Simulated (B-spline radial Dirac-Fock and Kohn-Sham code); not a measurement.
## X-ray scattering factor of Lu

System: the Lu atom, configuration 1s2 2s2 2p6 3s2 3p6 3d10 4s2 4p6 4d10 4f13 5s2 5p6 5d1 6s2 6p1 (an excited configuration).

The run's input, task.json:

```json
{"items": [{
  "Z": 71,
  "q": 0,
  "cfg": [[1, 0, 2], [2, 0, 2], [2, 1, 6], [3, 0, 2], [3, 1, 6], [3, 2, 10], [4, 0, 2], [4, 1, 6], [4, 2, 10], [4, 3, 13], [5, 0, 2], [5, 1, 6], [5, 2, 1], [6, 0, 2], [6, 1, 1]],
  "A": 175,
  "rrms": 5.37,
  "do": ["scatter"],
  "s": [0.0, 0.04, 0.05, 0.06, 0.08, 0.1, 0.13, 0.16, 0.21, 0.27, 0.34, 0.44, 0.57, 0.73, 0.93, 1.2, 1.54, 1.97, 2.53, 3.24, 4.16, 5.34, 6.85],
  "pz": [0, 0.1, 0.2, 0.3, 0.4, 0.5, 0.6, 0.8, 1.0, 1.2, 1.4, 1.6, 1.8, 2.0, 2.5, 3.0, 4.0, 5.0, 7.0, 10.0, 15.0, 20.0, 30.0, 40.0, 60.0, 100.0],
  "hv_scatter": [2000, 5000, 8047.8, 17479.3, 30000, 50000, 100000, 500000]
}]}
```

Run with: `python xray_run.py task.json out`

Method: Dirac-Fock densities. Computed with a radial atomic solver. f₀ is the Fourier transform of the spherical electron density, S the Waller-Hartree incoherent function, and s = sin θ/λ. The electron scattering factor follows from the Mott-Bethe formula f_e = 0.023934 Å⁻¹·(Z − f₀)/s².

```
s (Å⁻¹)      f₀       S  f_e (Å)
      0  71.000   0.000        –
   0.04  70.021   1.292   14.651
   0.05  69.524   1.881   14.128
   0.06  68.962   2.503   13.548
   0.08  67.709   3.756   12.307
    0.1  66.372   4.946   11.077
   0.13  64.338   6.593    9.435
   0.16  62.326   8.143    8.109
   0.21  59.008  10.644    6.508
   0.27  55.023  13.498    5.245
   0.34  50.463  16.587    4.252
   0.44  44.489  20.629    3.277
   0.57  37.993  25.119    2.432
   0.73  31.665  29.650    1.767
   0.93  25.665  34.470    1.255
    1.2  20.249  39.990    0.844
   1.54  16.421  45.751    0.551
   1.97  13.462  51.102    0.355
   2.53  10.217  55.587    0.227
   3.24   7.155  59.294    0.146
   4.16   5.248  62.517    0.091
   5.34   4.163  65.198    0.056
   6.85   3.050  67.268    0.035
```

f₀ starts at the number of electrons, 71, and has fallen to half at s ≈ 0.63 Å⁻¹. The sum of ⟨r²⟩ over the electrons is 89.05 bohr². It fixes the forward electron scattering factor, f_e(0) = (a₀/3)Σ⟨r²⟩ = 15.708 Å.
